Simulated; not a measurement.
Harmonic frequencies (cm⁻¹) at PBE0-D4/def2-TZVP from the program: 76, 96, 168, 246, 275, 329, 353, 393, 416, 436, 490, 507, 572, 588, 732, 841, 852, 907, 929, 1289, 1386, 1435, 1453, 1962, 2185, 2202, 2459, 3032, 3097, 3120.

Task: Which molecule is it?
A. `[CH2]1[SiH2][SiH2][GaH]1`
B. `[SiH3][SnH]1[CH2][CH2]1`
C. `CB1[BH][AlH][SiH2]1`
D. `O[BH][GaH][GeH3]`

Result: C.

Wall-clock times of runs on species here: PBE0-D4/def2-TZVP vibrational analysis (4 runs), 60 s to 2.9 min each. They ran on 4 threads of various AMD EPYC and Arm Neoverse processors. Shared hosts; development build.
